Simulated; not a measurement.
Results of a calculation; reference values are marked as such.
Bk80+, 17 electrons, occupied as [Ne] 3s2 3p5.

Code: a radial shooting solver on a logarithmic mesh with Libxc functionals. Model: scalar-relativistic Kohn-Sham, r2SCAN, spin-polarised, spherical densities, finite nucleus; open shells are filled with parallel spins first (spin-orbit coupling, left out, can overturn this in heavy ions); meta-GGA in the generalised Kohn-Sham scheme; Fermi nuclear charge, rms radius 5.82 fm (estimated from 0.836 A^(1/3) + 0.57 fm).

Energy parts (hartree):
| part | energy |
|---|---|
| total | -23695.1319 |
| kinetic | 29945.0198 |
| electron-nucleus | -55351.9908 |
| Hartree | 1958.8941 |
| exchange-correlation | -247.0550 |

Orbitals (lengths in bohr, moments of r in powers of bohr):
\begin{tabular}{lrrr}
orbital & occ. & eigenvalue (hartree) & <r^4> \\ \hline
1s up & 1 & -5131.316 & 1.469e-07 \\
1s down & 1 & -5131.015 & 1.469e-07 \\
2s up & 1 & -1193.151 & 0.00001880 \\
2s down & 1 & -1193.048 & 0.00001879 \\
2p up & 3 & -1021.757 & 0.00001778 \\
2p down & 3 & -1021.543 & 0.00001777 \\
3s up & 1 & -471.4262 & 0.0005361 \\
3s down & 1 & -470.7582 & 0.0005370 \\
3p up & 3 & -422.2958 & 0.0006151 \\
3p down & 2 & -421.6302 & 0.0006162 \\
3d up & 0 & -390.0737 & 0.0004249 \\
3d down & 0 & -389.5383 & 0.0004248 \\
4s up & 0 & -245.7022 & 0.006235 \\
4s down & 0 & -245.3841 & 0.006265 \\
4p up & 0 & -226.0986 & 0.007390 \\
4p down & 0 & -225.8185 & 0.007427 \\
\end{tabular}

The highest occupied level is 3p down at -11473.1 eV. The electron density at the nucleus is 1.049e+07 e/bohr^3 (large components only).

Time and hardware: the calculation behind this took 0.13 s on one thread (processor not recorded).
